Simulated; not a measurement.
Isolated molecules relaxed with PBE0-D4/def2-TZVP; ΔE leaves out vibrations. CCSD(T)/CBS adds triple-zeta CCSD(T) − MP2 to the extrapolated MP2 energy (def2 sets, frozen cores). Functionals use def2-TZVPP. Each species was taken in one conformer, which may not be the lowest.

Consider the isomerisation: `B/C(O)=C(\O)F` → `OC1(O)CB1F`.

Task: Is it downhill or uphill in electronic energy at CCSD(T)/CBS, and by how much? (Best estimate.)

Result: Computed: Downhill: ΔE = -84.3 kJ/mol.

Task: What do these levels give: PBE-D4, PBE0-D4, r2SCAN, PBE0, HF/def2-TZVPP, SCS-MP2/def2-TZVPP? (Best estimate.)

Result: the program gave: PBE-D4 -64.7, PBE0-D4 -76.2, r2SCAN -65.6, PBE0 -76.6, HF/def2-TZVPP -74.2, SCS-MP2/def2-TZVPP -83.5 kJ/mol.

Largest T1 diagnostic among the species: 0.014.

From PBE to PBE0 (25 % exact exchange), in def2-TZVPP and without D4, ΔE moves by −11.5 kJ/mol. In def2-TZVPP, CCSD(T) changes the Hartree–Fock value by −6.5 kJ/mol (the triples alone add +6.2 kJ/mol) and MP2 changes it by −14.7 kJ/mol.

Wall-clock times of runs on species here (10 atoms): PBE-D4/def2-TZVPP single point (2 runs), 2.2 to 2.3 s each; CCSD(T)/def2-TZVPP single point (2 runs), 2.5 to 3.1 min each. They ran on 4 threads of AMD EPYC 7B13 or Arm Neoverse V1. The hosts were shared, and the program was a development build.
